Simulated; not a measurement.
The structure below was handed to an optimiser as a first guess. Al(Me)H (intended: SMILES [CH3][AlH]), torsions set: H6-Al1-C2-H3 = 120 deg.

```xyz
6

Al    -0.3397    -1.3676    -0.1698
C      0.3694     0.4634     0.2517
H      0.3523     0.6747     1.3281
H     -0.1922     1.2712    -0.2365
H      1.4145     0.5668    -0.0694
H     -1.6042    -1.6086    -1.1042
```
Charge 0, spin multiplicity 2.

Problem. Does this structure survive relaxation with PBE-D3(BJ)/def2-TZVP, unrestricted as run, and what comes out?

Solution. After 5 energy evaluations the energy has fallen by 0.51 kcal/mol and the intended bonds are there. The end point (C1, close to Cs): first-order saddle, 108i cm⁻¹. The set torsions now read 119°. The lowest imaginary mode moves mainly H6, H3, H5.
Displaced along the imaginary mode, the structure relaxes by a further 0.28 kcal/mol and now the bonds are those of the previous point (now against before: another conformation, H–Al–C–H torsions 58/180° against 2/119/123°). The end point (Cs): minimum. The set torsions now read 58°.

Final geometry:
Bonds (Å): Al1–C2 1.978, Al1–H6 1.622, C2–H3 1.103, C2–H4 1.103, C2–H5 1.098; angles (°): C2–Al1–H6 117.2, Al1–C2–H3 109.1, Al1–C2–H4 109.1, Al1–C2–H5 114.5, H3–C2–H4 107.0, H3–C2–H5 108.4, H4–C2–H5 108.4.

At the end point <S²> = 0.75. Bonds are judged by distance (1.2 times the sum of covalent radii, 1.32 for bridging hydrogen, 1.5 where pieces are held stiffly; atoms across a flat four-ring of two O, N, S or halogen bridges, and doubly bridged s-block atoms, are not joined).
